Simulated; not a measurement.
Reactions of CH5NOSeSi, SMILES `NC1O[SiH2][Se]1`.

Program: an electronic-structure code. Geometries: PBE0-D4/def2-TZVP. ΔE: electronic, gas phase. CBS: MP2 limit from def2 TZ/QZ plus the TZ coupled-cluster correction, frozen cores. This one scheme is used for every species, atoms too. Functionals use def2-TZVPP. No spin–orbit coupling; open shells (•) take unrestricted orbitals. Spin–orbit coupling would lower the free atoms: a little for C, O, Si; clearly for Se. For Se outer-core shells are correlated without core-valence functions, so the limit isn't a true one: a few kJ/mol of doubt a bond, and 10 to 20 or more in all where bonds break to atoms. Scalar relativity is left out up to krypton. One conformer a species, not always the lowest.

```tsv
reaction	ωB97X-V (eV)	HF/CBS(def2) (eV)	r2SCAN-D4 (eV)	B2PLYP (eV)	CCSD(T)/CBS(def2) (eV)
`NC1O[SiH2][Se]1` + H₂ → `C1O[SiH2][Se]1` + NH₃	-0.49	-0.74	-0.43	-0.53	-0.52
`NC1O[SiH2][Se]1` + H–F → `FC1O[SiH2][Se]1` + NH₃	0.09	0.01	0.07	0.12	0.21
`NC1O[SiH2][Se]1` → `O[Si]1([SeH])CN1`	-0.26	-0.26	-0.33	-0.30	-0.31
`NC1O[SiH2][Se]1` → `N=C(O)[SiH2][SeH]`	0.88	0.72	0.83	0.80	0.89
`NC1O[SiH2][Se]1` → C• + 5 H• + N• + O• + Se• + Si•	36.92	24.66	36.73	36.15	36.78
`NC1O[SiH2][Se]1` → `N[SiH2]C(=O)[SeH]`	0.73	0.61	0.56	0.54	0.70
`NC1O[SiH2][Se]1` → `N[SiH]1OC[Se]1`	-1.16	-1.26	-1.16	-1.20	-1.21
```

Largest T1 diagnostic: 0.014, for `N[SiH2]C(=O)[SeH]`.

Wall times of runs on species here (2 to 10 atoms): PBE0-D4/def2-TZVPP single point (10 runs), 0.05 to 4.3 s each; CCSD(T)/def2-TZVPP single point (10 runs), 0.1 s to 4.8 min each. They ran on 2 to 4 threads of various AMD EPYC, Arm Neoverse and Intel Xeon processors (where recorded). Some hosts were shared, and the program was a development build.
